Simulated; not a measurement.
Input file:

```yaml
crystal:
  periodic: [false, false, false]
  atoms:
    - { symbol: B, position_ang: [0.051772, -0.04363, -0.063316] }
    - { symbol: F, position_ang: [-0.023433, -0.575734, 1.151362] }
    - { symbol: "N", position_ang: [1.261414, -0.006293, -0.747692] }
    - { symbol: H, position_ang: [2.11375, -0.378532, -0.349966] }
    - { symbol: H, position_ang: [1.355411, 0.390204, -1.671441] }
    - { symbol: Cl, position_ang: [-1.424813, 0.613984, -0.783947] }
basis:
  gaussian: { orbitals: def2-SVP }
hamiltonian:
  xc: pbe0
  dispersion: d4
md:
  timestep: 0.5
  n_steps: 250
  ensemble: nvt_nose_hoover
  temperature: 400.0
  initial_velocities: maxwell_boltzmann
  seed: 555159
  nose_hoover: { tau: 20.0, chain_length: 1 }
```

Launched with:

```bash
$ dft run input.yaml --threads 2 --pin off --max-ram 3072MiB --backend cpu --events-out ev --progress --plain --runs-dir out
```

Hardware: 2 threads of Arm Neoverse V2, with other jobs on the host.

Roughly how long does this run take, and how much memory?

3.5 min, with a peak of 0.13 GiB, for 251 ionic steps.
